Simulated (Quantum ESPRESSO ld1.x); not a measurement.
All-electron atom: Kr III in [Ar] 3d10 4s2 4p4 (the NIST ground configuration).

Calculated with ld1.x of Quantum ESPRESSO 7.5: Dirac Kohn-Sham, BLYP, spin-unpolarised, spherical densities, point nucleus; open shells are shared between the two j in proportion to 2j + 1; speed of light set to 205.554 atomic units (1.5 times the physical value, a model run).

Energy parts (hartree):
part                     energy
total                 -2768.579
kinetic                2799.998
electron-nucleus      -6617.796
Hartree                1144.665
exchange-correlation    -95.447

Orbitals (lengths in bohr, moments of r in powers of bohr; r(max) is where P^2 peaks):
orbital     occ.  eigenvalue (hartree)   r(max)       <r^4>
1s1/2          2              -515.929  0.02762  0.00001437
2s1/2          2              -68.2431   0.1565    0.002853
2p1/2          2              -61.8088   0.1233    0.001959
2p3/2          4              -60.9487   0.1248    0.002031
3s1/2          2              -10.4183   0.4725      0.1731
3p1/2          2              -8.13824   0.4628      0.1958
3p3/2          4              -8.01207   0.4667      0.2024
3d3/2          4              -3.97102   0.4096      0.2986
3d5/2          6              -3.94957   0.4108      0.3022
4s1/2          2              -1.66610    1.326       10.48
4p1/2    1.33333              -1.14043    1.477       19.34
4p3/2    2.66667              -1.12749    1.489       19.95

The highest occupied level is 4p3/2 at -30.681 eV. The density falls to 0.001 e/bohr^3 at r = 3.50 bohr.

Run time: the run behind this needed 0.84 s of wall time on one thread of Intel Xeon at 2.6 GHz. The host was shared, so the time is rough.
